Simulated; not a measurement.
Q: Cf1.75+, 96.25 electrons, occupied as [Rn] 5f(up 5, down 5) 7s(up 0.25, down 0) (fractional occupations, a model configuration). Calculated with a radial shooting solver on a logarithmic mesh with Libxc functionals: scalar-relativistic Kohn-Sham, BLYP, spin-polarised, spherical densities, point nucleus. Some entries of the table are withheld. Estimate them.

orbital,occ.,eigenvalue (hartree),<r^2> (bohr^2),<r> (bohr)
1s up,1,-4992.739,0.0002169,0.01236
1s down,1,-4992.739,0.0002169,0.01236
2s up,1,-957.1604,0.003215,0.05189
2s down,1,-957.1603,0.003215,0.05189
2p up,3,-774.6993,0.002991,0.04935
2p down,3,-774.6993,0.002991,0.04935
3s up,1,-246.7640,0.02063,0.1341
3s down,1,-246.7640,0.02063,0.1341
3p up,3,-196.9201,0.02278,0.1400
3p down,3,-196.9201,0.02278,0.1400
3d up,5,-158.1893,0.01908,0.1278
3d down,5,-158.1893,0.01908,0.1278
4s up,1,-65.43490,0.09395,0.2886
4s down,1,-65.43485,0.09395,0.2886
4p up,3,-49.21923,0.1119,0.3140
4p down,3,-49.21916,0.1119,0.3140
4d up,5,-34.47579,0.1212,0.3247
4d down,5,-34.47571,0.1212,0.3247
4f up,7,-19.37415,0.1159,0.3156
4f down,7,-19.37408,0.1159,0.3156
5s up,1,-15.23935,0.3871,0.5886
5s down,1,-15.23930,0.3871,0.5886
5p up,3,-10.07959,0.4993,0.6670
5p down,3,-10.07954,0.4993,0.6670
5d up,5,-5.09008,0.6791,0.7733
5d down,5,-5.08997,0.6791,0.7733
6s up,1,-2.51881,1.892,1.301
6s down,1,-2.51834,1.891,1.300
6p up,3,-1.33489,(1),1.652
6p down,3,-1.33357,(2),1.650
5f up,5,-0.59449,1.761,(3)
5f down,5,-0.59389,1.755,(4)
7s up,0.25,-0.51736,12.62,(5)
7s down,0,-0.51355,12.69,(6)

A: 
(1) 6p up <r^2> (bohr^2): 3.080
(2) 6p down <r^2> (bohr^2): 3.073
(3) 5f up <r> (bohr): 1.188
(4) 5f down <r> (bohr): 1.187
(5) 7s up <r> (bohr): 3.364
(6) 7s down <r> (bohr): 3.374

The run behind this took 0.33 s of wall time on one thread (processor not recorded).
